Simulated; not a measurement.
Removal energies from the berkelium ion Bk+, [Rn] 5f10, by Delta-SCF beside the eigenvalue of the level emptied. Calculated with a radial shooting solver on a logarithmic mesh with Libxc functionals: non-relativistic Kohn-Sham, PBE, spin-polarised, spherical densities, point nucleus. Open shells are filled with parallel spins first.

removed from          final configuration  Delta-SCF (eV)  -eigenvalue (eV)
5f                               [Rn] 5f9          15.215             8.694
6p                          [Hg] 5f10 6p5          27.319            22.169
6s            [Xe] 4f14 5d10 5f10 6s1 6p6          42.113            36.515
5d             [Xe] 4f14 5d9 5f10 6s2 6p6          130.10            122.32

Timing: 5 timed runs behind this took 0.25 to 0.26 s of wall time each (median 0.26 s), on one thread (processor not recorded).
